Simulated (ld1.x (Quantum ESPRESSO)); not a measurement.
## Logarithmic derivatives: thorium (Th), ultrasoft

Th, ultrasoft, made with ld1.x (Quantum ESPRESSO) 7.5 (PBE, fully relativistic). Core [Xe] 4f14 5d10, reference 5f0 6s2 6p6 6d2 7s2 7p0. Waves: 6s (bound): rcut 2.18, rcutus 2.32 bohr; 7s (bound): rcut 2.18, rcutus 2.32 bohr; 6p (bound): rcut 2.90, rcutus 3.40 bohr; 7p (bound, empty): rcut 2.90, rcutus 3.40 bohr; 6d (bound): rcut 2.00, rcutus 2.65 bohr; 6d channel at 0.2 Ry: rcut 2.00, rcutus 2.65 bohr; 5f (bound, empty): rcut 1.85, rcutus 2.15 bohr; 5f channel at 0.6 Ry: rcut 1.85, rcutus 2.15 bohr. Local part: all-electron potential smoothed inside 1.95 bohr (lloc = -1). Core correction: none. Augmentation charge: PSQ, inside the norm-conserving radii.

Open shells are filled in proportion to 2j + 1 (rel_dist='average').

The phase is arctan(r·u′/u) with u = r·R(r), unwrapped; energies in Ry, scanned from -5 to 5 Ry. A pole is an energy at which the radial function vanishes at the test radius. The pseudo phase is shifted by a multiple of π to meet the all-electron one at the reference energy, and phase errors are pseudo minus all-electron; the curves can meet again beyond the range given. Levels narrower than the energy grid can be missing from the lists of poles.

For each channel, where are the poles, and over which energies does the pseudopotential scatter like the atom?

```tsv
channel	radius (bohr)	reference energy (Ry)	poles, all-electron	poles, pseudo	unbroken range about the reference energy with phases within 0.05 rad	phase error 1 Ry above the reference energy (rad)
s	3.69	-0.32	-3.34, 0.97	-3.34, 0.94, 1.65	below 1.4	-0.003
p1/2	3.69	-0.13	-2.11, 1.74	-2.11, 1.38, 3.43	below 1.3	-0.030
p3/2	3.69	-0.08	-1.49, 2.29	-1.50, 1.24	-1.2 to 0.2	-0.254
d3/2	3.69	-0.25	0.18, 3.93	0.18, 3.77	below 4.7	-0.000
d5/2	3.69	-0.21	0.27, 4.08	0.27, 3.90	below 4.7	-0.000
f5/2	3.69	-0.30	-0.25, 2.46	-0.25, 2.46	the whole range	+0.000
f7/2	3.69	-0.25	-0.19, 2.50	-0.19, 2.50	below 4.2	+0.000
```

A Bessel basis up to 400 Ry misses an occupied level by 0.03 Ry, so cutoffs and ghosts were not judged. Its overlap operator is not positive definite in a basis up to 400 Ry (lowest eigenvalue p3/2 -0.26), so the file is unfit for use: the generalised eigenproblem breaks down once the basis is large enough, and its test numbers describe a broken file.

Phases in the s channel:

```tsv
E (Ry)	all-electron	pseudo
-5.00	1.439	1.439
-4.48	1.429	1.429
-3.96	1.416	1.416
-3.44	1.366	1.366
-2.92	-1.745	-1.745
-2.40	-1.775	-1.775
-1.88	-1.817	-1.817
-1.36	-1.895	-1.895
-0.84	-2.106	-2.106
-0.32	-3.362	-3.362
0.20	-4.464	-4.465
0.72	-4.663	-4.667
1.24	-4.755	-4.770
1.76	-4.829	-7.917
2.28	-4.929	-8.034
2.80	-5.175	-8.234
3.32	-6.579	-9.367
3.84	-7.522	-10.629
4.36	-7.698	-10.835
4.88	-7.771	-10.914
```

Cost: the run behind this took 2.4 s (wall time) on one thread (processor not recorded).
